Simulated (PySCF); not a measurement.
**SMILES n1c(C#C[Se]C)ncnc1, C6H5N3Se**

Cartesian coordinates in Å; atom numbers follow the order of the lines, from 1:
```xyz
15

C     4.191   -0.268    0.152
Se    3.426    1.525    0.090
C     1.681    1.057    0.048
C     0.493    0.775    0.018
C    -0.891    0.435   -0.017
N    -1.212   -0.867    0.003
C    -2.512   -1.117   -0.031
N    -3.482   -0.207   -0.082
C    -3.047    1.051   -0.097
N    -1.780    1.437   -0.067
H     3.905   -0.825   -0.748
H     5.280   -0.131    0.179
H     3.853   -0.785    1.057
H    -2.816   -2.171   -0.016
H    -3.806    1.842   -0.138
```

Method used: PySCF 2.14.0, quadratic response CAM-B3LYP/aug-cc-pVDZ first hyperpolarisability, Taylor convention, gas phase. Geometry: PBE0-D3(BJ)/def2-SVP.

The calculation is non-relativistic, which matters for the atoms heavier than Zn.

**Question.** Give the tensor of the second harmonic β(−2ω;ω,ω) at 1907 nm in the axes of these coordinates.

**Answer.** In au, Taylor convention; rows are the first index (the induced dipole):
```
        xx     yy     zz      xy     xz     yz
x  +2458.7  -15.2  -90.0  +478.7  +69.5  +14.5
y   +480.0  -47.9  -56.3   -11.0  +14.6   -1.7
z    +69.4   -1.8   -4.5   +14.5  -86.8  -55.3
```
Norm of βᵢ = ⅓ Σⱼ (βᵢⱼⱼ + βⱼᵢⱼ + βⱼⱼᵢ): 2388.9 au, hyper-Rayleigh value 1039.3 au.

Timing: the PySCF run behind this (15 atoms in its input) took 1.9 min of wall time on one thread of Arm Neoverse V1, with a peak memory of 1.3 GiB. The host was shared with other jobs, which can slow a run.
